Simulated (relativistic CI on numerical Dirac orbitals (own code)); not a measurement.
## Th XXXIII: sensitivity of the levels to the model

Base calculation: Dirac-Coulomb-Breit CI, KLI orbitals optimised for each configuration, model QED (radiative potential, 1s self-energy scaled to tabulated hydrogen-like ionisation energies), unscaled Slater integrals.

CI space (outside the closed core [Ar] 3d10): 4s²4p⁶4d¹⁰4f¹², 4s²4p⁶4d¹⁰4f¹¹5s, 4s²4p⁶4d⁹4f¹³, 4s²4p⁶4d¹⁰4f¹⁰5s², 4s²4p⁶4d¹⁰4f¹¹5p, 4s²4p⁶4d⁸4f¹⁴, 4s²4p⁶4d¹⁰4f¹⁰5s5p, 4s²4p⁵4d¹⁰4f¹³, 4s²4p⁶4d¹⁰4f¹¹5d, 4s²4p⁶4d¹⁰4f¹⁰5p², 4s²4p⁶4d¹⁰4f¹⁰5s5d, 4s²4p⁶4d⁹4f¹¹5s², 4s²4p⁶4d⁹4f¹²5s, 4s²4p⁶4d¹⁰4f¹¹5f, 4s4p⁶4d¹⁰4f¹³, 4s²4p⁶4d¹⁰4f¹¹6s, 4s²4p⁴4d¹⁰4f¹⁴, 4s²4p⁶4d⁹4f¹²5p, 4s²4p⁶4d⁸4f¹³5s, 4s²4p⁶4d¹⁰4f¹¹6p, 4s²4p⁶4d¹⁰4f¹¹5g, 4s²4p⁶4d¹⁰4f¹¹6d, 4s²4p⁵4d⁹4f¹⁴, 4s²4p⁶4d⁸4f¹³5d, 4s²4p⁶4d¹⁰4f¹¹7s, 4s²4p⁵4d¹⁰4f¹²5s, 4p⁶4d¹⁰4f¹⁴, 4s4p⁶4d⁹4f¹⁴, 4s4p⁶4d¹⁰4f¹²5s, 4s²4p⁴4d¹⁰4f¹³5s, 4s4p⁵4d¹⁰4f¹⁴, 4s4p⁵4d¹⁰4f¹³5s, 4s4p⁶4d¹⁰4f¹²6s. Levels of other configurations are missing.

Variants: (1) valence Slater integrals scaled by 0.9; (2) only the first configuration; (3) one mean potential for all configurations. Shifts of the energy above 4s²4p⁶4d¹⁰4f¹² ³H6, in cm⁻¹, for the lowest level and the first level of each name with at least 55 % of one term (blank where a level changes its place among those of its configuration and J or its character, or is not in the variant):

| Level | Base | Δ(1) | Δ(2) | Δ(3) |
| --- | --- | --- | --- | --- |
| 4s²4p⁶4d¹⁰4f¹² ³H6 | 0 | 0 | 0 | 0 |
| 4s²4p⁶4d¹⁰4f¹² ³F4 | 12177 | -1229 | +1597 | +5 |
| 4s²4p⁶4d¹⁰4f¹² ³H5 | 76419 | +263 | -64 | -159 |
| 4s²4p⁶4d¹⁰4f¹² ³F3 | 94170 | -1293 | +1325 | -160 |
| 4s²4p⁶4d¹⁰4f¹² ³P0 | 119503 | -10178 | +6253 | -28 |
| 4s²4p⁶4d¹⁰4f¹² ³P2 | 132399 | -4825 | +2709 | -167 |
| 4s²4p⁶4d¹⁰4f¹² ¹I6 | 147308 | -7208 | +138 | -161 |
| 4s²4p⁶4d¹⁰4f¹² ³P1 | 159495 | -7523 | +3781 | -165 |
| 4s²4p⁶4d¹⁰4f¹² ³H4 | 164180 | -373 | +614 | -324 |
| 4s²4p⁶4d¹⁰4f¹² ¹S0 | 299499 | -14060 | +9834 | -317 |
| 4s²4p⁶4d¹⁰4f¹¹5s ⁵I°8 | 1290739 | +6183 |  | +3562 |
| 4s²4p⁶4d¹⁰4f¹¹5s ³I°7 | 1307278 | +4544 |  | +3748 |
| 4s²4p⁶4d¹⁰4f¹¹5s ⁵I°7 | 1369883 | +5951 |  | +4249 |
| 4s²4p⁶4d¹⁰4f¹¹5s ³D°3 | 1384201 | -1531 |  | +3142 |

At this charge energies of transitions that change n are usually good to better than 1 %, and those within a shell (Δn = 0) to a few per cent. Terms inside the open d or f shell come out 10 to 20 % too wide with unscaled integrals.

Ionisation energy from the two ground configurations alone: base 1270.05 eV; valence Slater integrals scaled by 0.9 1270.62 eV. The NIST ASD value (theoretical) is 1240 eV. The gap of more than 2 % comes from missing correlation, or from a tabulated value that is itself an estimate.

LS names give the leading component of a level, which can be under half, so a name can repeat, a term be missing and a line seem to break the LS rules.

Run times: 4 timed runs behind this needed 0.11 to 17 s of wall time each, on one thread (processor not recorded).
